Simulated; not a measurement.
Species: Po21+. Configuration: [Kr] 4d10 4f14 5s2 5p1.

Method: non-relativistic Kohn-Sham, PBE, spin-unpolarised, spherical densities, point nucleus; relativity is left out, which matters for an element this heavy; computed with a radial shooting solver on a logarithmic mesh with Libxc functionals.

Energy parts (hartree):
part                       energy
total                 -20514.0508
kinetic                20510.2578
electron-nucleus      -47613.4436
Hartree                 6947.4902
exchange-correlation    -358.3551

Orbitals (lengths in bohr, moments of r in powers of bohr):
1s: occ. 2; eigenvalue (hartree) -3071.643; <r^4> 4.734e-07
2s: occ. 2; eigenvalue (hartree) -535.9313; <r^4> 0.00007524
2p: occ. 6; eigenvalue (hartree) -517.3388; <r^4> 0.00004691
3s: occ. 2; eigenvalue (hartree) -142.8107; <r^4> 0.002494
3p: occ. 6; eigenvalue (hartree) -133.9114; <r^4> 0.002186
3d: occ. 10; eigenvalue (hartree) -117.3189; <r^4> 0.001427
4s: occ. 2; eigenvalue (hartree) -45.98144; <r^4> 0.05081
4p: occ. 6; eigenvalue (hartree) -42.01523; <r^4> 0.05322
4d: occ. 10; eigenvalue (hartree) -34.67640; <r^4> 0.05783
4f: occ. 14; eigenvalue (hartree) -24.65618; <r^4> 0.06577
5s: occ. 2; eigenvalue (hartree) -20.69341; <r^4> 0.7145
5p: occ. 1; eigenvalue (hartree) -19.10221; <r^4> 0.8184

The highest occupied level is 5p at -519.80 eV. Summed over all electrons, <r^2> = 9.041 bohr^2, which gives a Langevin (diamagnetic) susceptibility term of -7.16 x 10^-6 cm^3/mol. The density falls to 0.001 e/bohr^3 at r = 1.70 bohr. For comparison, the ionisation energy in NIST's Atomic Spectra Database is 590 eV (theoretical). In exact Kohn-Sham theory the highest level is minus the ionisation energy; the functional's error, spin-orbit coupling or QED terms that a run lacks, the filling of open shells and the uncertainty of a tabulated value can all part the two. The electron density at the nucleus is 4.266e+05 e/bohr^3. Virial ratio -V/T = 2.00018.

Beside tabulated values, note that spin-unpolarised runs miss the spin-polarisation part of the exchange energy of open shells.

Time and hardware: the calculation behind this took 0.14 s on one thread (processor not recorded).
